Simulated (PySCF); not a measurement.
Compound: C5H6F2O.
Numbering: `[F:1][CH:2]([F:3])/[CH:4]=[CH:5]/[C@@H:6]1[CH2:7][O:8]1` (hydrogens: H9 on C2; H10 on C4; H11 on C5; H12 on C6; H13, H14 on C7)

Torsions of this conformer, `[F:1][CH:2]([F:3])/[CH:4]=[CH:5]/[C@@H:6]1[CH2:7][O:8]1`: F1–C2–C4–C5 5°, C4–C5–C6–C7 69°.

The closed-shell ground state was solved at several levels (PySCF, density fitting, gas phase, non-relativistic). Geometry: PBE0-D3(BJ)/def2-SVP, one conformer, isolated molecule.

| level | basis functions | HOMO (eV) | LUMO (eV) | gap (eV) | dipole (D) |
| --- | --- | --- | --- | --- | --- |
| mPW1PW91/pcSseg-1 | 166 | -7.83 | -0.59 | 7.24 | 1.93 |
| PBE0/pcSseg-1 | 166 | -7.80 | -0.57 | 7.23 | 1.92 |
| wB97X-D/def2-SVPD | 217 | -9.71 | 1.13 | 10.84 | 1.96 |

Task: What might B3LYP/pcJ-1 (276 basis functions) give for the same quantities?

Result: HOMO -7.55 eV, LUMO -0.77 eV, gap 6.78 eV, dipole 1.93 D.

Task: Over all these levels, which gives the widest orbital gap and which the narrowest?

Result: wB97X-D/def2-SVPD (range-separated hybrid) has the widest, 10.84 eV, and B3LYP/pcJ-1 (global hybrid, 20 % exact exchange) the narrowest, 6.78 eV. Functional and basis both differ between the two, so the spread mixes both effects.

Task: How far do the dipole and the HOMO energy spread over the levels?

Result: The dipole runs from 1.92 to 1.96 D (mean 1.93 D) and the HOMO from -9.71 to -7.55 eV.

Wall-clock times with 14 atoms in the input: PBE0/pcSseg-1 NMR shielding, 16 s; mPW1PW91/pcSseg-1 NMR shielding, 17 s; B3LYP/pcJ-1 indirect spin-spin coupling, 58 s; TDDFT wB97X-D/def2-SVPD, 62 s. They ran on one thread (processor not recorded). The times give a sense of scale, and aren't a controlled comparison.
